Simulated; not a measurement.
An input meant for the cluster SiGe2⁻ (charge -1, doublet; atoms displaced at random, 0.15 Å in each coordinate).

```yaml
crystal:
  periodic: [false, false, false]
  atoms:
    - {symbol: Si, position_ang: [1.269417, -0.124216, 0.597174]}
    - {symbol: Ge, position_ang: [-0.391486, -1.024484, 0.012139]}
    - {symbol: Ge, position_ang: [-0.297632, 1.289542, 0.290637]}
basis:
  gaussian: {orbitals: cc-pVTZ}
total_charge: -1
magnetization: {spin_polarized: true, initial_magnetization: 1}
hamiltonian: {xc: {name: M06-2X}}
scf: {lower_state_search: off}
output: {forces: true}
```

```sh
$ dft run in.yaml --threads 4 --pin off --events-out ev --progress --plain --max-ram 3916MiB
```

It prints (some lines left out):

```
Error: YAML parse error: error: line 11 column 19: hamiltonian.xc: no functional is named "M06-2X"; the names, which are not case-sensitive, are SVWN5, SPW92, PBE, PBE0, PBEsol, revPBE, revPBE0, RPBE, rPW86-PBE, HSE06, wPBEh, LC-wPBE, HISS, HF, BLYP, B3LYP, B3LYP5, BHLYP, CAM-B3LYP, r2SCAN, r2SCANh, r2SCAN0, r2SCAN50, B97, wB97, wB97X, wB97X-V, B97M-V, wB97M-V, B2PLYP, B2GP-PLYP, PBE0-DH, PBE-QIDH
  --> <input>:11:19
   |
 9 | total_charge: -1
10 | magnetization: {spin_polarized: true, initial_magnetization: 1}
11 | hamiltonian: {xc: {name: M06-2X}}
   |                   ^ hamiltonian.xc: no functional is named "M06-2X"; the names, which are not case-sensitive, are SVWN5, SPW92, PBE, PBE0, PBEsol, revPBE, revPBE0, RPBE, rPW86-PBE, HSE06, wPBEh, LC-wPBE, HISS, HF, BLYP, B3LYP, B3LYP5, BHLYP, CAM-B3LYP, r2SCAN, r2SCANh, r2SCAN0, r2SCAN50, B97, wB97, wB97X, wB97X-V, B97M-V, wB97M-V, B2PLYP, B2GP-PLYP, PBE0-DH, PBE-QIDH
12 | scf: {lower_state_search: off}
13 | output: {forces: true}
   |
```

Question: Something in this input is off. What?

Answer: The method's name isn't one that the program takes here. The program refused the input.

The calculation behind this (3 atoms in its input) lasted 0.05 s of wall time on 4 threads of Arm Neoverse V1. The host was shared with other jobs. The program was a development build.
